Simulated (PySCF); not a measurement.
**Telling isomers of C₇H₁₂F₂ apart by NMR**

PySCF 2.14 calculation with σ from GIAO-PBE0/pcSseg-1 and GFN2-xTB structure; rapidly exchanging positions averaged, no solvent, relativity neglected, one computed conformer.

Chemical shifts δ = σref − σ; TMS for $^{1}$H (σref 31.72) and $^{13}$C (σref 186.93), all at this level. Splittings of carbon signals by F and P are missing where no couplings were computed. Where no couplings were computed, multiplicities follow the n + 1 count of equivalent neighbours, and m marks all less simple cases (inequivalent or close neighbours, rings, F or P nearby). Shifts are as computed. Against solution values, carbons near 30 ppm lie about +3 ppm off and those near 130 ppm about +5 ppm. Of 1211 compounds with measured shifts, 218 miss one by over three times the rms of a fit or turn the order of signals round; such compounds aren't used in these exercises.

(1) Tabulate the signals of `CC1(C)C(C)(C)C1(F)F`, `C=C(C(F)F)C(C)(C)C` and their relative energies.

(2) What is the quickest way to tell CC1(C)C(C)(C)C1(F)F from C=C(C(F)F)C(C)(C)C?

Answers

(1) 
| SMILES | carbon types | δC | δH | E rel. (kcal/mol) |
| --- | --- | --- | --- | --- |
| CC1(C)C(C)(C)C1(F)F | 3×C 4×CH3 | 124.2, 28.0, 18.1 | 1.21 (s, 12H) | 0.3 |
| C=C(C(F)F)C(C)(C)C | 2×C 1×CH 1×CH2 3×CH3 | 162.4, 120.1, 117.7, 36.3, 30.3 | 6.59 (m, 1H), 6.14 (m, 1H), 5.64 (m, 1H), 1.15 (s, 9H) | 0.0 |

Energies are electronic energies at PBE0/pcSseg-1 on these geometries, without zero-point or thermal terms, each for the one conformer computed, which needn't be the lowest.

(2) Count the carbon signals: 3 against 5. The first has a three-membered-ring carbon (C) at 124.2 ppm, the second a terminal =CH2 carbon at 120.1 ppm. Their most deshielded carbons lie at 124.2 and 162.4 ppm. In the proton spectra the most deshielded non-exchanging signals are 1.21 (s, 12H) and 6.59 (m, 1H).

Timing: of two timed runs behind this (PBE0/pcSseg-1 NMR shielding; inputs of 21 atoms), the shorter took 39 s of wall time and the longer 79 s, on one thread of Arm Neoverse N1 (where recorded). Some hosts were shared with other jobs, which can slow a run.
